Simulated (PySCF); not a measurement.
**Finite-field polarisability of Xe²⁺ (xenon, charge +2)**

[Kr] 4d10 5s2 5p4, high-spin 3P determinant. Calculation: PySCF 2.14, in aug-cc-pVQZ-DK3; the spin-free X2C one-electron Hamiltonian (Gaussian nucleus). Frozen: [Kr] 4d10. Energy changes in a uniform field (μhartree):

```csv
axis,F (au),HF,MP2,CCSD,CCSD(T)
x,0.0039,-97.574,-97.621,-97.533,-97.609
x,0.0078,-390.335,-390.523,-390.173,-390.475
y,0.004,-101.834,-102.396,-102.167,-102.323
y,0.008,-407.409,-409.660,-408.745,-409.368
```

By symmetry the remaining axis equals x.

Question: Derive α along x at CCSD(T) from the two fields.

Answer: With ΔE = −αF²/2 − γF⁴/24, α = −(16 ΔE(F) − ΔE(2F))/(6F²) = 12.83 bohr³.

Question: And the mean polarisability at each level?

Answer: The components xx, yy, zz at CCSD(T) are 12.83, 12.79, 12.83, the third axis being equal by symmetry to one of the two computed. Means: HF 12.80, MP2 12.82, CCSD 12.81, CCSD(T) 12.82 bohr³.
